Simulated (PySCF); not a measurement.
## Substituent chemical shifts

Parent skeleton `[CH3:1][CH2:2][SiH2:3][S:4][SiH3:5]`; one hydrogen on atom 3 is replaced by X. Hydrogens on one atom are averaged.

PySCF 2.14.0 with density-fitted response routines calculation with geometry: GFN2-xTB and σ from GIAO-PBE0/pcSseg-1; single conformer, non-relativistic Hamiltonian, no solvent, fast rotation and ring inversion assumed for equivalent nuclei.

References, each an isolated molecule treated in the same way: 13C and 29Si and 1H against TMS; 33S against CS2.

Parent (X = H): C1 10.2, C2 10.1, Si3 -22.1, S4 -336.1, Si5 -58.9, H(C1) 1.16, H(C2) 1.19, H(Si3) 4.69, H(Si5) 4.62 ppm. Effects are Δδ = δ(X) − δ(H), positive for deshielding.

(1) Order these by the shift of S4, most shielded first.
A. X = CF3
B. X = CCl3
C. X = CH2F
D. X = N(SiH3)2
E. X = PH2
F. X = COCH3

(2) Order these by the shift of Si3, most shielded first.
A. X = CF3
B. X = OH
C. X = COCH3
D. X = CH2F
E. X = PH2
F. X = iPr

(3) Order these by the shift of H(Si5), most shielded first.
A. X = COCH3
B. X = isopropenyl
C. X = PH2

Answers

(1) F (-2.3 ppm), A (+4.0 ppm), C (+11.2 ppm), E (+25.1 ppm), B (+29.4 ppm), D (+76.6 ppm).

(2) C (+6.8 ppm), A (+14.7 ppm), D (+22.0 ppm), B (+24.5 ppm), E (+27.7 ppm), F (+33.0 ppm).

(3) B (-0.09 ppm), C (+0.06 ppm), A (+0.30 ppm).

Run times: 10 timed runs behind this (PBE0/pcSseg-1 NMR shielding; inputs of 15 to 24 atoms) needed 52 s to 4 min of wall time each (median 64 s), on one thread of various Arm Neoverse and Intel Xeon processors. The hosts were shared, so the times are rough.
